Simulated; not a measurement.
Tl4+, 77 electrons, occupied as [Xe] 4f14 5d8 5f1 (not the ground configuration).

All-electron calculation, scalar-relativistic Kohn-Sham, BLYP, spin-unpolarised, spherical densities, point nucleus. Program: a radial shooting solver on a logarithmic mesh with Libxc functionals.

Energy parts (hartree):
part                       energy
total                 -20241.4763
kinetic                22808.4626
electron-nucleus      -50338.2127
Hartree                 7665.7496
exchange-correlation    -377.4758

Orbitals (lengths in bohr, moments of r in powers of bohr; r(90%) holds 90 % of the orbital's charge):
orbital  occ.  eigenvalue (hartree)       <r^4>  r(90%)
1s          2             -3149.473   3.750e-07  0.0299
2s          2             -562.4006  0.00005442   0.107
2p          6             -483.9124  0.00004487   0.102
3s          2             -135.7436    0.001958   0.260
3p          6             -113.1608    0.002175   0.268
3d         10             -89.79014    0.001670   0.252
4s          2             -31.82458     0.04312   0.561
4p          6             -24.42336     0.05789   0.605
4d         10             -15.75706     0.07851   0.655
4f         14              -6.16463      0.1351   0.743
5s          2              -6.75362       1.036    1.24
5p          6              -4.70640       1.814    1.43
5d          8              -2.38182       5.494    1.89
5f          1              -0.76577       130.9    4.24

The highest occupied level is 5f at -20.838 eV. Summed over all electrons, <r^2> = 40.12 bohr^2, which gives a Langevin (diamagnetic) susceptibility term of -31.8 x 10^-6 cm^3/mol. The density falls to 0.001 e/bohr^3 at r = 3.83 bohr.

Timing: the calculation behind this took 0.17 s on one thread (processor not recorded).
